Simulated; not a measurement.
Q: Coulomb parameter of the 5f shell of neutral uranium in the model configuration [Rn] 5f2 6d2 7s2, as a second difference U = [E(n + 0.5) + E(n - 0.5) - 2 E(n)] / (0.5)^2 with all orbitals relaxed. "Bare": the charge of the atom changes with n. "Screened": the 6d shell takes up the change at fixed total charge, which measures U(5f,5f) + U(6d,6d) - 2 U(5f,6d). All-electron calculation, scalar-relativistic Kohn-Sham, PBE, spin-unpolarised, spherical densities, finite nucleus; Fermi nuclear charge, rms radius 5.8571 fm. Program: a radial shooting solver on a logarithmic mesh with Libxc functionals. Estimate both.

A: U(bare) = 9.866 eV, U(screened by 6d) = 2.370 eV, against the Slater integral F0(5f,5f) = 17.794 eV with frozen orbitals. The step up makes a negative ion, whose loosely bound charge lowers the bare value.

Time and hardware: 5 timed runs behind this took 0.16 to 0.23 s of wall time each (median 0.19 s), on one thread (processor not recorded).
